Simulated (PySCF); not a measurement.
**Levels of Ra⁸⁵⁺ from EOM-EA-GCCSD**

Reference: closed-shell Ra⁸⁶⁺, 1s2; one electron is added. Calculated with PySCF 2.14, two-component X2C-1e with screened spin-orbit coupling, an even-tempered Gaussian basis (15 s from 37 bohr⁻², ratio 2.6; 13 p from 48 bohr⁻², ratio 2.6; 6 d from 50 bohr⁻², ratio 2.8; 3 f from 2100 bohr⁻², ratio 2.8); frozen nothing; the 26 highest virtual spinors dropped; of the others 56 kept and the rest restored at second order. No Breit or QED terms. Binding energies in eV.

```json
{"level": "2s1/2", "Koopmans": "29528.2", "second order": "29528.5", "EOM-CCSD": "29528.5"}
{"level": "2p1/2", "Koopmans": "29285.5", "second order": "29286.1", "EOM-CCSD": "29286.1"}
{"level": "2p3/2", "Koopmans": "25861.0", "second order": "25861.4", "EOM-CCSD": "25861.4"}
```

Electric-dipole lines between these computed levels:

```tsv
lower	upper	ΔE (eV)	vacuum wavelength (nm)
2s1/2	2p1/2	242.43	5.114
2s1/2	2p3/2	3667.1	0.3381
```

For comparison, the ionisation energy of Ra⁸⁵⁺ is 29479.8 ± 0.5 eV (theoretical estimate listed by NIST; NIST Atomic Spectra Database, ionization energies).

Only part of the computed levels is shown.
